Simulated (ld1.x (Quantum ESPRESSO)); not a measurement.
# Br (Z = 35): ultrasoft pseudisation with LDA (PZ), non-relativistic reference atom.

The input file (ld1.x (Quantum ESPRESSO) 7.5):

```
&input
   title='Br', zed=35., rel=0, dft='PZ', iswitch=3,
   config='[Ar] 3d10 4s2 4p5',
   nld=2, rlderiv=1.70, eminld=-3.0, emaxld=5.0, deld=0.02
 /
 &inputp
   pseudotype=3, tm=.true., lloc=-2, rcloc=1.35,
   nlcc=.true., new_core_ps=.true.,
   file_pseudopw='Br.UPF', file_wfcaegen='ae.wfc', file_wfcncgen='nc.wfc', file_beta='beta', file_chi='chi', file_wfcusgen='us.wfc'
 /
4
4S  1  0   2.00   0.00  1.20  1.55  0.0
4S  1  0   0.00  -1.05  1.20  1.55  0.0
4P  2  1   5.00   0.00  1.05  1.25  0.0
4P  2  1   0.00   1.15  1.05  1.25  0.0
 &test
   configts(1)='4s2 4p5'
 /
```

Command:

```bash
ld1.x < Br.in > Br.out
```

The program printed (shortened: banner, matrices, multipoles, cross overlaps and the repeated all-electron block are left out):

```
Program LD1 v.7.5
     --------------------------- All-electron run ----------------------------

     Br

     atomic number is 35.00
     dft =PZ   lsd =0 sic =0 latt =0  beta=0.20 tr2=1.0E-14
     Exchange-correlation= PZ
                           (   1   1   0   0   0   0   0)
     mesh =1213 r(mesh) =  98.95369 a.u. xmin = -7.00 dx = 0.01250
     1 Ry =  13.60569312 eV

     n l     nl                  e(Ry)          e(Ha)          e(eV)
     1 0     1S 1( 2.00)      -960.3672      -480.1836    -13066.4607
     2 0     2S 1( 2.00)      -123.4208       -61.7104     -1679.2250
     2 1     2P 1( 6.00)      -111.3568       -55.6784     -1515.0861
     3 0     3S 1( 2.00)       -16.8180        -8.4090      -228.8206
     3 1     3P 1( 6.00)       -12.5975        -6.2987      -171.3976
     3 2     3D 1(10.00)        -5.0441        -2.5220       -68.6280
     4 0     4S 1( 2.00)        -1.4401        -0.7200       -19.5931
     4 1     4P 1( 5.00)        -0.5909        -0.2954        -8.0395

     final scf error:  2.9E-15 reached in  26 iterations

     Etot =   -5141.209109 Ry,   -2570.604555 Ha,  -69949.713422 eV

     Ekin =    5136.743085 Ry,    2568.371542 Ha,   69888.950065 eV
     Encl =  -12299.580984 Ry,   -6149.790492 Ha, -167344.324414 eV
     Eh   =    2196.947456 Ry,    1098.473728 Ha,   29890.992887 eV
     Exc  =    -175.318665 Ry,     -87.659333 Ha,   -2385.331960 eV

     normalization and overlap integrals

     s(1S/1S) =  1.000000  <r> =   0.0437  <r2> =    0.0026  r(max) =   0.0289
     s(2S/2S) =  1.000000  <r> =   0.1940  <r2> =    0.0443  r(max) =   0.1624
     s(2P/2P) =  1.000000  <r> =   0.1673  <r2> =    0.0342  r(max) =   0.1297
     s(3S/3S) =  1.000000  <r> =   0.5637  <r2> =    0.3655  r(max) =   0.4939
     s(3P/3P) =  1.000000  <r> =   0.5697  <r2> =    0.3802  r(max) =   0.4878
     s(3D/3D) =  1.000000  <r> =   0.5886  <r2> =    0.4296  r(max) =   0.4305
     s(4S/4S) =  1.000000  <r> =   1.7016  <r2> =    3.3281  r(max) =   1.4472
     s(4P/4P) =  1.000000  <r> =   2.1086  <r2> =    5.2483  r(max) =   1.6606

     ------------------------ End of All-electron run ------------------------

     --------------------- Generating US pseudopotential ---------------------

      Generating local potential from pseudized AE potential:
      Matching radius rcloc =   1.3500
      Enforcing V''(0)=0 (lloc=-2)

      Local pseudo, rcloc= 1.343 Estimated cut-off energy=    17.27 Ry

      Computing core charge for nlcc:

       r > 1.07 : true rho core
      Core charge pseudized with two Bessel functions
      Integrated core pseudo-charge :  11.89

      Wfc   4S  rcut= 1.215  Using Troullier-Martins method
      Wfc-us  4S rcutus= 1.560  Estimated cut-off energy=    18.82 Ry

      Wfc   4S  rcut= 1.215  Using Troullier-Martins method
      Wfc-us  4S rcutus= 1.560  Estimated cut-off energy=    19.46 Ry

      Wfc   4P  rcut= 1.046  Using Troullier-Martins method
      Wfc-us  4P rcutus= 1.246  Estimated cut-off energy=    44.98 Ry

      Wfc   4P  rcut= 1.046  Using Troullier-Martins method
      Wfc-us  4P rcutus= 1.246  Estimated cut-off energy=    46.95 Ry

     ------------------- End of pseudopotential generation -------------------

     Computing logarithmic derivative in   1.69202
     Computing logarithmic derivative in   1.69202
     Computing the partial wave expansion
     R is outside the sphere for l=    0 j= 0.00
     R is outside the sphere for l=    0 j= 0.00
     R is outside the sphere for l=    1 j= 0.00
     R is outside the sphere for l=    1 j= 0.00

     ---------------------- Testing the pseudopotential ----------------------

     Br

     atomic number is 35.00   valence charge is  7.00
     dft =PZ   lsd =0 sic =0 latt =0  beta=0.20 tr2=1.0E-14
     mesh =1213 r(mesh) =  98.95369 xmin = -7.00 dx = 0.01250

     n l     nl             e AE (Ry)        e PS (Ry)    De AE-PS (Ry)
     1 0     4S   1( 2.00)       -1.44007       -1.44007        0.00000
     2 1     4P   1( 5.00)       -0.59089       -0.59089        0.00000

     eps = 8.8E-26  iter =  1

     Etot =   -5141.209109 Ry,   -2570.604555 Ha,  -69949.713422 eV
     Etotps =   -54.741227 Ry,     -27.370613 Ha,    -744.792332 eV

     Ekin =       8.396793 Ry,       4.198397 Ha,     114.244190 eV
     Encl =     -56.104547 Ry,     -28.052273 Ha,    -763.341244 eV
     Ehrt =      22.289134 Ry,      11.144567 Ha,     303.259114 eV
     Ecxc =     -34.176098 Ry,     -17.088049 Ha,    -464.989502 eV
     (Ecc =     -27.790963 Ry,     -13.895481 Ha,    -378.115312 eV)
     Epseu=       4.853491 Ry,       2.426746 Ha,      66.035110 eV

     ---------------------- End of pseudopotential test ----------------------
```

Note: ghost state, extra bound levels that the all-electron valence spectrum of the same l lacks: p at -14.5 eV. A true bound ghost makes a file unfit for plane-wave use.

Generation and configuration tests took about 1.6 s on one core of a shared server CPU.
